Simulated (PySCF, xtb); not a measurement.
B(H)3(CO) (CH3BO), SMILES B.[C-]#[O+] (of its parts, which are bonded in the computed structure), neutral, multiplicity 1.

Harmonic wavenumbers (cm⁻¹) from GFN2-xTB run with xtb 6.7.1 at its own minimum, in rising order: 195, 196, 756, 757, 886, 1097, 1098, 1106, 2129, 2458, 2462, 2468.

Q: What does PBE0-D3(BJ)/def2-TZVP (PySCF) give at its own minimum? (An estimate is asked for; the answer gives what the named calculation found.)

A: 299, 299, 782, 811, 811, 1083, 1101, 1101, 2245, 2467, 2549, 2549. Paired by order, the mean absolute difference is 57 cm⁻¹ and the zero-point energies are 22.3 and 23.0 kcal/mol.
